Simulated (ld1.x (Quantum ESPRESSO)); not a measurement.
Scattering properties, PAW potential for boron (B)

```
Element                 : B (Z = 5)
Generator               : ld1.x (Quantum ESPRESSO) 7.5
Type                    : PAW
Functional              : PBEsol
Relativity              : fully relativistic
Frozen core             : [He]
Valence charge          : 3
Reference configuration : 2s1 2p2
Partial waves           : 2s (bound): rcut 1.25, rcutus 1.70 bohr; 2s channel at -0.25 Ry: rcut 1.25, rcutus 1.70 bohr; 2p (bound): rcut 2.15, rcutus 2.60 bohr; 2p channel at 1.8 Ry: rcut 2.15, rcutus 2.60 bohr
Local potential         : all-electron potential smoothed inside 1.60 bohr (lloc = -1)
Core correction         : a·sin(br)/r model core inside 1.35 bohr
Augmentation charge     : BESSEL, radius 0.95 bohr
```

Open shells are filled in proportion to 2j + 1 (rel_dist='average').

The phase is arctan(r·u′/u) with u = r·R(r), unwrapped; energies in Ry, scanned from -3 to 5 Ry. A pole is an energy at which the radial function vanishes at the test radius. The pseudo phase is shifted by a multiple of π to meet the all-electron one at the reference energy, and phase errors are pseudo minus all-electron; the curves can meet again beyond the range given. Levels narrower than the energy grid can be missing from the lists of poles.

| channel | radius (bohr) | reference energy (Ry) | poles, all-electron | poles, pseudo | unbroken range about the reference energy with phases within 0.05 rad | phase error 1 Ry above the reference energy (rad) |
| --- | --- | --- | --- | --- | --- | --- |
| s | 2.85 | -0.72 | -0.31, 4.43 | -0.31, 4.40 | the whole range | -0.000 |
| p1/2 | 2.85 | -0.30 | 0.16, 4.08 | 0.15, 3.70 | below 3.9 | -0.004 |
| p3/2 | 2.85 | -0.30 | 0.16, 4.08 | 0.15, 3.70 | below 3.9 | -0.004 |

The ghost test of this file was not conclusive.

Phases in the s channel:

```csv
E (Ry),all-electron,pseudo
-3.00,1.341,1.341
-2.52,1.309,1.309
-2.04,1.259,1.259
-1.56,1.152,1.152
-1.08,0.689,0.689
-0.60,-1.316,-1.316
-0.12,-1.652,-1.652
0.36,-1.790,-1.790
0.84,-1.942,-1.943
1.32,-2.265,-2.266
1.80,-3.292,-3.296
2.28,-4.193,-4.195
2.76,-4.463,-4.464
3.24,-4.578,-4.580
3.72,-4.646,-4.648
4.20,-4.693,-4.695
4.68,-4.731,-4.735
```

Time and hardware: the run behind this took 1.1 s (wall time) on one thread (processor not recorded).
